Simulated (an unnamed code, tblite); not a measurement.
Cost and result up the ladder for C12H24O18Sn6 (started as a model of: [RSn(O)(O2CR')]6, R = H, R' = Me) (60 atoms). The state is a singlet with charge 0. Geometry: PBE-D4/def2-SVP.

Cartesian coordinates in Å:
```
Sn -1.727 -1.837 0.294
O -2.034 0.008 -0.719
Sn -0.864 1.083 -2.133
O 1.128 0.423 -1.785
Sn 1.932 -1.356 -0.941
O 0.384 -2.104 0.313
O -1.128 -0.423 1.784
Sn -1.932 1.356 0.940
O -0.384 2.104 -0.314
Sn 1.727 1.837 -0.295
O 2.034 -0.008 0.718
Sn 0.864 -1.084 2.132
O -3.793 -1.608 1.016
O -3.891 0.592 1.589
C -4.380 -0.578 1.480
C -5.817 -0.757 1.919
O -1.781 -3.366 1.877
O -0.048 -2.764 3.224
C -1.041 -3.495 2.905
C -1.352 -4.653 3.827
O -2.604 2.418 -2.330
O -3.277 2.697 -0.174
C -3.348 2.918 -1.425
C -4.404 3.900 -1.883
O 0.048 2.764 -3.224
O 1.780 3.366 -1.877
C 1.040 3.496 -2.904
C 1.350 4.656 -3.825
O 3.891 -0.593 -1.590
O 3.794 1.608 -1.016
C 4.381 0.578 -1.480
C 5.819 0.755 -1.917
O 3.277 -2.698 0.173
O 2.604 -2.418 2.329
C 3.348 -2.918 1.424
C 4.404 -3.900 1.882
H -2.184 -2.958 -0.926
H -5.993 -1.792 2.262
H -6.076 -0.024 2.705
H -6.474 -0.568 1.044
H -0.722 -5.516 3.529
H -1.097 -4.394 4.870
H -2.413 -4.949 3.736
H -1.241 0.237 -3.581
H -5.255 3.911 -1.180
H -3.954 4.914 -1.898
H -4.735 3.660 -2.910
H 0.724 5.520 -3.520
H 2.412 4.949 -3.738
H 1.088 4.401 -4.868
H 1.815 -2.436 -2.274
H 5.994 1.791 -2.260
H 6.474 0.568 -1.041
H 6.078 0.023 -2.702
H 5.261 -3.901 1.184
H 4.727 -3.668 2.913
H 3.959 -4.916 1.883
H -1.815 2.435 2.272
H 2.184 2.958 0.926
H 1.241 -0.237 3.580
```

The unnamed code on 4 threads of AMD EPYC 7R13 on a shared host and a share (37 GiB) of an NVIDIA H100 80GB HBM3; xTB runs through tblite on one thread. Times are rough, summed over both states, and most runs start from the orbitals of an earlier one. PBE0-D4/def2-SVP serves as the yardstick here, not as an exact answer. The other state is a doublet.

In the def2 sets Sn takes a core potential; there is no spin–orbit coupling. The xTB rows come from tblite. B3LYP takes the VWN-RPA correlation. Single mean-field runs in def2-SVP are fitted with def2-universal-jkfit.

Run but left out: PBE-D4/def2-SVP (charge +1 doublet: an occupied level 0.00 eV above an empty one).

Raw xTB energies of ions are shifted by several eV.

```
                          level  functions  wall time
                       GFN2-xTB        198          -
                       GFN1-xTB        222          -
B3LYP-D4/def2-SVP (with forces)        696       33 s
 PBE0-D4/def2-SVP (with forces)        696       34 s
```

Task: Estimate what each level gives for the vertical IE (eV).

Result: 
```csv
level,vertical IE (eV),difference from PBE0-D4/def2-SVP (eV)
GFN2-xTB,12.85,3.74
GFN1-xTB,13.36,4.26
B3LYP-D4/def2-SVP (with forces),8.98,-0.12
PBE0-D4/def2-SVP (with forces),9.10,0.00
```
